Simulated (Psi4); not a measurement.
F₄Zr, triplet, geometry from GFN2-xTB (such geometries of metal compounds can be far from the true shape) (an excited state: Zr(IV) is d⁰, and the ground state is a closed-shell singlet) (core potentials on Zr).

The Psi4 input:
```
memory 2 GB

molecule mol {
0 3
Zr    0.000000   -0.000000   -0.000000
F     1.321673    0.546186   -1.300378
F     1.154487   -0.894620    1.266072
F    -1.370859   -0.649760   -1.197782
F    -1.105301    0.998193    1.232089
}

set {
  basis def2-svp
  reference uks
}

energy('r2scan')
print_variables()
```

Problem. What does this run give for the dipole moment, total energy, <S^2>?

Solution. 
dipole moment: 0.00 D
total energy: -446.0593 Eh
<S^2>: 2.005

These values belong to the state on which the SCF converged, which isn't shown to be the lowest triplet.

Problem. Roughly what does it cost on one core?

Solution. around 40 core-seconds (rough).
